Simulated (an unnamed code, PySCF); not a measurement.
Input for the unnamed code:
Unnamed-code input:
```yaml
crystal:
  periodic: [false, false, false]
  atoms:
    - {symbol: B, position_ang: [0.90405671, 0.00013343, -0.00128492]}
    - {symbol: B, position_ang: [-0.90405671, -0.00013343, 0.00128492]}
    - {symbol: H, position_ang: [-0.00015442, 0.95045980, -0.00994557]}
    - {symbol: H, position_ang: [1.51159528, 0.01074595, 1.00347935]}
    - {symbol: H, position_ang: [1.50873984, -0.01030016, -1.00777209]}
    - {symbol: H, position_ang: [0.00015442, -0.95045980, 0.00994557]}
    - {symbol: H, position_ang: [-1.50873984, 0.01030016, 1.00777209]}
    - {symbol: H, position_ang: [-1.51159528, -0.01074595, -1.00347935]}
basis:
  gaussian:
    orbitals: def2-TZVP
magnetization: {spin_polarized: false}
correlation: {method: mp2, electrons: outside_noble_gas}
accuracy: high
```

### Question
Give the equivalent PySCF input.

### Answer
This is not unique; one that fits is 
```python
from pyscf import gto, scf, mp

mol = gto.Mole()
mol.atom = '''
    B     0.904057    0.000133   -0.001285
    B    -0.904057   -0.000133    0.001285
    H    -0.000154    0.950460   -0.009946
    H     1.511595    0.010746    1.003479
    H     1.508740   -0.010300   -1.007772
    H     0.000154   -0.950460    0.009946
    H    -1.508740    0.010300    1.007772
    H    -1.511595   -0.010746   -1.003479
'''
mol.basis = 'def2-tzvp'
mol.charge = 0
mol.spin = 0
mol.verbose = 4
mol.build()

mf = scf.RHF(mol)
mf.kernel()

pt = mp.MP2(mf, frozen=2)
pt.kernel()
print('E(MP2) = %.10f' % pt.e_tot)
```

Both were run: the unnamed code gave -53.079991 Eh and PySCF -53.079991 Eh, 0.000 mEh apart.
